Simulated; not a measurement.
Stepwise reaction of `C[O][GeH]([OH])[O]C` with hydrogen fluoride, as a gas-phase model of exchange steps in deposition or etching. ΔE in kJ/mol.

Computed with an electronic-structure code on PBE0-D4/def2-TZVP structures; ΔE is electronic, products minus reactants. CCSD(T)/CBS is the MP2 limit (def2-TZVPP, def2-QZVPP) plus CCSD(T) − MP2 in def2-TZVPP, frozen cores. This one scheme is used for every species. DFT in def2-TZVPP. B3LYP here is the variant with VWN-RPA as its local correlation; programs differ in this. For Ge outer-core shells are correlated without core-valence functions, which leaves a few kJ/mol of doubt a bond. Scalar relativity is left out up to krypton. Each species was taken in one conformer, which may not be the lowest.

| step | reaction | PBE-D4 | B3LYP-D4 | ωB97M-V | CCSD(T)/CBS |
| --- | --- | --- | --- | --- | --- |
| 1 | `C[O][GeH]([OH])[O]C` + H–F → `C[O][GeH]([OH])[F]` + CH₃OH | -33.6 | -34.0 | -34.7 | -26.3 |
| 2 | `C[O][GeH]([OH])[F]` + H–F → `[OH][GeH]([F])[F]` + CH₃OH | -28.4 | -28.4 | -29.4 | -21.2 |

**Question.** By hand: ΔE of the 2 steps together at CCSD(T)/CBS.

**Answer.** (-26.3) + (-21.2) = -47.5 kJ/mol, or -23.8 kJ/mol a step.

In ΔE each step is higher than the one before. All are downhill at CCSD(T)/CBS. PBE-D4 differs from CCSD(T)/CBS by -7.3 to -7.2 kJ/mol a step. Isolated molecules leave out the surface, adducts and barriers. Largest T1 diagnostic: 0.012.

Wall times of runs on species here (2 to 14 atoms): PBE0-D4/def2-TZVPP single point (5 runs), 0.15 to 4 s each on 2 threads, plus one NVIDIA H100 GPU for one of the runs; CCSD(T)/def2-QZVPP single point (2 runs), 0.75 to 87 s each on 2 threads. The processor was AMD EPYC 7R13 (where recorded). Some hosts and some GPUs were shared, so the times are rough. The program was a development build.
